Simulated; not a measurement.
Results of a calculation; reference values are marked as such.
Ionisation of Sg3+, [Rn] 5f14 6d3, to Sg4+, [Rn] 5f14 6d2, under several functionals. Scalar-relativistic Kohn-Sham, spin-polarised, spherical densities, finite nucleus; open shells are filled with parallel spins first (spin-orbit coupling, left out, can overturn this in heavy ions); a radial shooting solver on a logarithmic mesh with Libxc functionals. The NIST Atomic Spectra Database gives 35.5 eV (semi-empirical). Rank these functionals by the error of their Delta-SCF ionisation energy: LDA (Slater exchange, VWN5 correlation); XLYP; PBE; PW91; MS2 meta-GGA; TASK exchange with Perdew-Wang LDA correlation; exchange-only PBE; BLYP; HCTH/407; LDA (Slater exchange, Perdew-Zunger correlation).

Answer. From best to worst: PW91 35.485 eV (-0.015); MS2 meta-GGA 35.439 eV (-0.061); PBE 35.400 eV (-0.100); LDA (Slater exchange, Perdew-Zunger correlation) 35.631 eV (+0.131); HCTH/407 35.643 eV (+0.143); LDA (Slater exchange, VWN5 correlation) 35.675 eV (+0.175); XLYP 35.237 eV (-0.263); BLYP 35.221 eV (-0.279); TASK exchange with Perdew-Wang LDA correlation 35.196 eV (-0.304); exchange-only PBE 34.497 eV (-1.003). Open shells are spherical and high-spin; term and fine-structure splittings are not resolved. Spin-orbit splitting is averaged out at the scalar-relativistic level.

Cost: 20 timed runs behind this needed 0.25 to 0.33 s of wall time each (median 0.28 s), on one thread (processor not recorded).
